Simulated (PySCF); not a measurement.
Polarisability and C₆ of Ra(2+) (radium, charge +2)

[Rn], closed-shell 1S. All numbers are calculated (PySCF 2.14, the spin-free X2C one-electron Hamiltonian (Gaussian nucleus), in aug-cc-pVTZ-X2C (10s9p7d4f, 100 functions)). Coupled (time-dependent) response in atomic units; α is the mean over directions.

```
method  mean α (bohr³)  C₆ (like pair)  S(−4)
   PBE           13.61           116.9  22.37
```

S(−4) is the Cauchy moment in α(ω) = α(0) + S(−4) ω² + …

α(iu) at PBE:

```tsv
u (hartree)	α(iu) (bohr³)
0	13.61
0.0500	13.55
0.100	13.39
0.200	12.77
0.300	11.88
0.500	9.780
0.750	7.386
1.00	5.602
1.50	3.460
2.00	2.348
3.00	1.300
5.00	0.5705
```

A single London oscillator, α(iu) = α/(1 + u²/ω²), gives C₆ = (3/4) ω α². Matching the computed C₆ needs ω = 4 × 116.9 / (3 × 13.61²) = 0.841 hartree.

For an ion, C₆ is the dispersion term alone; charge-induced terms of lower order in 1/R come first.

Spin-orbit coupling, which splits the p, d and f shells strongly at this Z, is absent.
